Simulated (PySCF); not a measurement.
A species of formula C7H12O2Si has this rotational fingerprint, computed with PBE0/pcSseg-1 in PySCF (dipole) on a GFN2-xTB geometry, gas phase:

- Rotational constants: A = 1912, B = 575.3, C = 476.5 MHz
- Dipole components: |μa| = 1.04 D, |μb| = 0.47 D, |μc| = 0.74 D
- Inertial defect: -82.26 u·Å²
- κ: -0.86

Question: Which candidate fits, each taken in the one conformer that was computed?
A. `[CH3:1][O:2][C:3]1=[CH:4][C@@H:5]([C:6]([CH3:7])=[O:8])[SiH2:9][CH2:10]1` with C1–O2–C3–C4 1°, C4–C5–C6–C7 29°
B. `[CH:1]#[C:2][CH2:3][C@:4]([CH3:5])([SiH3:6])[CH2:7][C:8](=[O:9])[OH:10]` with C2–C3–C4–C5 -60°, C3–C4–C7–C8 71°, C4–C7–C8–O9 28°, C7–C8–O10–H -179°
C. `[CH3:1][CH2:2][C:3]1=[C:4]([O:5][CH3:6])[SiH2:7][CH:8]=[CH:9][O:10]1` with C1–C2–C3–C4 -84°, C3–C4–O5–C6 -161°
D. `[CH3:1][CH2:2][CH2:3][C@H:4]1[CH2:5][C:6](=[O:7])[SiH2:8][C:9]1=[O:10]` with C1–C2–C3–C4 -63°, C2–C3–C4–C5 -179°, C3–C4–C5–C6 75°, C4–C5–C6–O7 -151°, C5–C6–Si8–C9 -7°, C6–Si8–C9–O10 162°
E. `[CH2:1]=[CH:2][C@:3]([CH:4]=[O:5])([CH2:6][SiH3:7])[C:8]([CH3:9])=[O:10]` with C1–C2–C3–C4 -77°, C2–C3–C4–O5 -95°, C2–C3–C6–Si7 74°, C2–C3–C8–C9 70°
F. `[CH3:1][O:2][SiH2:3][CH2:4][C:5](=[C:6]=[O:7])[CH:8]1[CH2:9][CH2:10]1` with C1–O2–Si3–C4 -61°, O2–Si3–C4–C5 -175°, Si3–C4–C5–C6 -113°, C4–C5–C8–C9 -110°

Answer: F. It is CO[SiH2]CC(=C=O)C1CC1, an asymmetric top, point group C1. The candidates at the same level (rigid rotor, commonest isotopes):

```tsv
SMILES	A (MHz)	B (MHz)	C (MHz)	μa (D)	μb (D)	μc (D)	Δ (u·Å²)	point group	rotor
CCC[C@H]1CC(=O)[SiH2]C1=O	1842	788.4	656.3	1.10	0.69	0.00	-145.25	C1	asymmetric top
C#CC[C@](C)([SiH3])CC(=O)O	1267	1043	698.0	0.34	1.79	0.99	-159.23	C1	asymmetric top
COC1=C[C@@H](C(C)=O)[SiH2]C1	1794	788.4	622.6	3.49	0.27	0.53	-110.98	C1	asymmetric top
C=C[C@](C=O)(C[SiH3])C(C)=O	1660	821.6	786.7	2.15	0.80	2.56	-277.25	C1	near-prolate asymmetric top
CO[SiH2]CC(=C=O)C1CC1	1912	575.3	476.5	1.04	0.47	0.74	-82.26	C1	asymmetric top
CCC1=C(OC)[SiH2]C=CO1	1315	1160	662.2	0.44	0.63	0.19	-56.88	C1	asymmetric top
```

`COC1=C[C@@H](C(C)=O)[SiH2]C1` has B 37 % too high; `C#CC[C@](C)([SiH3])CC(=O)O` has B 81 % too high; `CCC[C@H]1CC(=O)[SiH2]C1=O` has C 38 % too high; `C=C[C@](C=O)(C[SiH3])C(C)=O` has C 65 % too high; `CCC1=C(OC)[SiH2]C=CO1` has B 102 % too high. No structure here is proved a minimum.

Cost: 6 timed runs behind this (PBE0/pcSseg-1 NMR shielding; inputs of 22 atoms) took 1.7 to 4.2 min of wall time each (median 1.8 min), on one thread of various Arm Neoverse and Intel Xeon processors. The hosts were shared with other jobs, which can slow a run.
